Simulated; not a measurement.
Input (PBE0/def2-TZVP):

Input:
```yaml
crystal:
  periodic: [false, false, false]
  atoms:
    - {symbol: Se, position_ang: [-0.00000000, -0.00000000, -0.04270487]}
    - {symbol: H, position_ang: [0.00000000, 0.00000000, 1.45196548]}
basis:
  gaussian:
    orbitals: def2-TZVP
hamiltonian:
  xc: {name: PBE0}
total_charge: 1
magnetization: {spin_polarized: true, initial_magnetization: 2}
relax: {f_tol: 0.003, max_steps: 100}
```

Output:

```
Functional definition: PBE0
integrals: 0.01 GiB planned
392 factors; integrals over basis functions are off by at most 3.1e-4 eV
mean field: 0.16 GiB planned
mean field evaluation 1: about -65347.0664 eV, gradient 8.2e0 eV
mean field evaluation 2: about -65347.3095 eV, gradient 6.3e0 eV
mean field evaluation 4: about -65347.3796 eV, gradient 1.5e-1 eV
mean field evaluation 8: about -65347.3853 eV, gradient 2.6e-3 eV
mean field -65347.38533735 eV, -2401.4721170989 hartree, gradient 6.9e-6 eV, S^2 2.006086; 0 other end points of the search recorded, 0 dependent functions left out
the calculation of the forces begins
reference -65347.38535920 eV, -2401.4721179019 hartree; 18, 16 occupied and 36, 38 virtual orbitals, 392 factors
relax step   1: F+E_penalty+E_count = -65347.38533735 eV  Δ(F+E_penalty+E_count) = +0.000e0 eV  max|allowed force component| = 7.516e-2 eV/Å  Δτ_max = 0.0000 Å  (27 SCF iters, accepted)
these checks for a lower state are left out or cut short: starts, cluster_reference, orbital_swaps, neighbouring_geometries, increment
integrals: 0.01 GiB planned
392 factors; integrals over basis functions are off by at most 3.1e-4 eV
mean field: 0.16 GiB planned
mean field evaluation 16: about -65347.3799 eV, gradient 1.1e-1 eV
mean field -65347.38547602 eV, -2401.4721221950 hartree, gradient 8.2e-5 eV, S^2 2.006062; 0 other end points of the search recorded, 0 dependent functions left out
the calculation of the forces begins
reference -65347.38549788 eV, -2401.4721229982 hartree; 18, 16 occupied and 36, 38 virtual orbitals, 392 factors
relax step   2: F+E_penalty+E_count = -65347.38547602 eV  Δ(F+E_penalty+E_count) = -1.387e-4 eV  max|allowed force component| = 1.139e-2 eV/Å  Δτ_max = 0.0016 Å  (21 SCF iters, accepted)
these checks for a lower state are left out or cut short: starts, cluster_reference, orbital_swaps, neighbouring_geometries, increment
integrals: 0.01 GiB planned
392 factors; integrals over basis functions are off by at most 3.1e-4 eV
mean field: 0.16 GiB planned
mean field -65347.38547925 eV, -2401.4721223137 hartree, gradient 1.4e-5 eV, S^2 2.006058; 0 other end points of the search recorded, 0 dependent functions left out
the calculation of the forces begins
reference -65347.38550111 eV, -2401.4721231170 hartree; 18, 16 occupied and 36, 38 virtual orbitals, 392 factors
relax step   3: F+E_penalty+E_count = -65347.38547925 eV  Δ(F+E_penalty+E_count) = -3.230e-6 eV  max|allowed force component| = 1.605e-5 eV/Å  Δτ_max = 0.0003 Å  (21 SCF iters, accepted)
integrals: 0.01 GiB planned
392 factors; integrals over basis functions are off by at most 3.1e-4 eV
mean field: 0.16 GiB planned
mean field evaluation 32: about -65347.3853 eV, gradient 1.5e-1 eV
mean field -65347.38547925 eV, -2401.4721223137 hartree, gradient 1.4e-5 eV, S^2 2.006058; 1 other end points of the search recorded, 0 dependent functions left out
the calculation of the forces begins
reference -65347.38550111 eV, -2401.4721231170 hartree; 18, 16 occupied and 36, 38 virtual orbitals, 392 factors
Total energy: -65347.38550111 eV, -2401.4721231170 hartree
Atom 0 at     0.000000    -0.000000    -0.040822 Å, force     0.000000     0.000000    -0.000016 eV/Å
Atom 1 at    -0.000000     0.000000     1.450083 Å, force    -0.000000    -0.000000     0.000016 eV/Å
Dipole moment:     0.000000     0.000000     0.224631 e Å
```
